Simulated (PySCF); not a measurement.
CH3FO3Si, SMILES O=CO[Si@@H](O)F. Atoms are numbered in the order given.

```xyz
9

O      1.1898     1.6121     0.2427
C      1.5179     0.5786     0.7660
O      0.7874    -0.5378     0.7649
Si    -0.7102    -0.6434    -0.0449
O     -1.5065     0.7778     0.0235
F     -0.3337    -1.0603    -1.5585
H      2.4710     0.4398     1.3153
H     -1.4731    -1.7242     0.5846
H     -0.9250     1.5460    -0.0897
```

Geometry: ωB97X-D3(BJ)/def2-SVP. The structure was generated by enumeration; whether it is a known compound was not checked. One conformer was computed; it need not be the lowest.

Calculation: HF/def2-TZVP run with PySCF.

ESP charges are fitted to the potential on shells at 1.4 to 2.0 van der Waals radii. Atomic charges (e):

```tsv
atom	IAO	ESP fit	Löwdin	Mulliken	meta-Löwdin
O1	-0.54	-0.59	0.02	(withheld)	-0.53
C2	0.56	0.69	-0.35	0.46	0.57
O3	-0.68	-0.60	0.09	-0.48	-0.65
Si4	1.75	1.21	0.15	(withheld)	1.62
O5	-0.86	-0.79	-0.14	-0.63	-0.80
F6	-0.58	-0.37	-0.05	-0.40	-0.56
H7	0.14	0.07	0.12	(withheld)	0.11
H8	-0.19	-0.13	-0.05	-0.04	-0.14
H9	0.40	0.51	0.20	(withheld)	0.38
```

**Question.** What belongs in the gaps? (An estimate is asked for; the answer gives what the named calculation found.)

**Answer.** 
- O1, Mulliken: -0.49
- Si4, Mulliken: 1.05
- H7, Mulliken: 0.13
- H9, Mulliken: 0.39

**Question.** Give the Mayer and Wiberg (Löwdin basis) orders of the bonds. (Estimate from the structure and the level; the computed values follow.)

**Answer.** 
```tsv
bond	Mayer	Wiberg
O1–C2	1.88	2.72
C2–O3	1.11	1.76
O3–Si4	0.90	1.27
Si4–O5	1.18	1.69
Si4–F6	0.99	1.62
C2–H7	0.97	0.89
Si4–H8	0.99	0.93
O5–H9	0.82	0.98
```
